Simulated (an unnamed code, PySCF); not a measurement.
Reaction R1 + R2 → P1, each structure at its B3LYP-D3(BJ)/def2-TZVP stationary point, reached from a drawn start (curvature not checked).
R1: BrH3Si (SMILES [SiH3]Br), charge 0, multiplicity 1.
P1, BrH6NSi (SMILES Br.N[SiH3]) (charge 0, multiplicity 1):
```xyz
9

Si     1.0112     0.5032     0.3212
Br    -3.0590    -0.1171     0.5529
H      2.4316     0.4143    -0.0978
H      0.5282     1.8813     0.1058
H      0.8983     0.1034     1.7376
N     -0.0527    -0.5554    -0.5908
H     -0.1600    -0.3537    -1.5774
H      0.0870    -1.5517    -0.4756
H     -1.6845    -0.3243     0.0241
```
R2, NH3 (SMILES N) (charge 0, multiplicity 1):
```json
[
 {"atom": "N", "x (Å)": "0.0000", "y (Å)": "0.0000", "z (Å)": "0.2791"},
 {"atom": "H", "x (Å)": "0.0000", "y (Å)": "0.9428", "z (Å)": "-0.0931"},
 {"atom": "H", "x (Å)": "0.8165", "y (Å)": "-0.4714", "z (Å)": "-0.0931"},
 {"atom": "H", "x (Å)": "-0.8165", "y (Å)": "-0.4714", "z (Å)": "-0.0931"}
]
```

P less R. No zero-point or thermal terms; no spin–orbit coupling. One arrangement of each flexible species, with no search for the lowest. No counterpoise correction.

Programs: unnamed code (Gaussian basis) for Hartree–Fock, density functionals and correlated methods; PySCF for the D3/D4 terms. All values are computed, each at the level named.

Question: One of these levels gives 4.30 kcal/mol for the reaction energy. Name it.
A) BLYP-D4/def2-TZVPPD
B) BHLYP-D3(BJ)/def2-TZVPPD
C) r2SCAN-D4/def2-TZVPPD
D) CAM-B3LYP-D4/def2-TZVPPD

Answer: C, r2SCAN-D4/def2-TZVPPD. The others give 3.55 (BLYP-D4/def2-TZVPPD), 5.67 (BHLYP-D3(BJ)/def2-TZVPPD), 3.95 (CAM-B3LYP-D4/def2-TZVPPD)

The unnamed code is a first-principles code.
